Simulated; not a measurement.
## Abstraction of F: C2HF + CHBr2 → C2H + CHBr2F

Species: C2HF `C#CF`, singlet; CHBr2 `Br[CH]Br`, doublet; C2H `[C]#C`, doublet; CHBr2F (dibromofluoromethane) `FC(Br)Br`, singlet. A radical takes F: the energy is the difference in strength between two C–F bonds in different surroundings.

Shapes, held fixed at every level: PBE0-D4/def2-TZVP. Programs: an electronic-structure code. The zero-point and thermal change to 298 K, harmonic and unscaled (PBE0-D4/def2-TZVP), is +0.6 kJ/mol.

Task: Estimate ΔH(298 K) of this reaction.

Result: B2PLYP/def2-TZVPP gives ΔH(298 K) = +112.2 kJ/mol; the levels span +69.4 to +134.6. The median of the levels is +113.6. No measured value is set beside it here. Spin contamination: C2H (⟨S²⟩ up to 1.11). Open shells run unrestricted. Relativity is left out for Br. Outer-core shells of Br are correlated, in sets that cover them unevenly.

| level | kind | ΔH(298 K) (kJ/mol) |
| --- | --- | --- |
| HF/def2-TZVPP | Hartree–Fock | +69.4 |
| SPW92/def2-TZVPP | LDA | +134.6 |
| PBE-D4/def2-TZVPP | GGA | +119.7 |
| B3LYP-D4/def2-TZVPP | global hybrid | +115.4 |
| BHLYP-D4/def2-TZVPP | global hybrid | +112.5 |
| r2SCAN0-D4/def2-TZVPP | global hybrid | +107.9 |
| wB97X-V/def2-TZVPP | range-separated hybrid | +114.7 |
| B2PLYP/def2-TZVPP | double hybrid | +112.2 |

Time and hardware: 36 timed runs behind this (inputs of 3 to 5 atoms) took 0.7 to 70 s of wall time each (median 3.8 s), on 2 to 4 threads of AMD EPYC 7R13 or Arm Neoverse V1 (where recorded). Some hosts were shared, so the times are rough. The program was a development build.
